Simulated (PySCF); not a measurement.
# The 5-electron isoelectronic series, non-relativistic

All values are computed (PySCF 2.14, energy differences of UHF-based or UKS calculations, no spin-orbit coupling). Each ion has its own even-tempered basis scaled to its charge (17s11p6d5f for the first); frozen: nothing. Ionisation energies in eV, correlation energies of the ion in mhartree.

```tsv
ion	configuration	UHF	MP2 (all electrons)	E_corr CCSD(T)	NIST (with spin-orbit, Breit and QED)
F⁴⁺	[He] 2s2 2p1 (2P)	114.22	114.49	n/a	114.25 (s)
Ni²³⁺	[He] 2s2 2p1 (2P)	2110.0	2109.2	-304.0	2130.5 ± 0.9 (s)
Ge²⁷⁺	[He] 2s2 2p1 (2P)	2843.2	2842.2	-332.3	2881.9 ± 1.6 (s)
Br³⁰⁺	[He] 2s2 2p1 (2P)	3464.5	3463.3	-353.4	3523.1 ± 2.2 (s)
Au⁷⁴⁺	[He] 2s2 2p1 (2P)	19611.4	19607.5	-660.7	21920 ± 90 (t)
Sg¹⁰¹⁺	[He] 2s2 2p1 (2P)	36040.2	36034.6	-848.5	45700 ± 500 (t)
```

Question: Interpolate the row of Dy⁶¹⁺.

Answer: configuration [He] 2s2 2p1 (2P); UHF 13470.0; MP2 (all electrons) 13466.9; NIST (with spin-orbit, Breit and QED) 14495 ± 12 (t).

Each ion has its own basis, which adds noise of up to about 0.1 % along the series.

NIST values marked (s) are semi-empirical, (t) theoretical. Open shells are high-spin determinants of the terms that Hund's rules give.

MP2 underrates the 2s², 2p² near-degeneracy of four-electron ions.

All relativistic terms are absent from the calculated values; where these lie close to NIST, scalar and spin-orbit shifts of opposite sign can cancel.
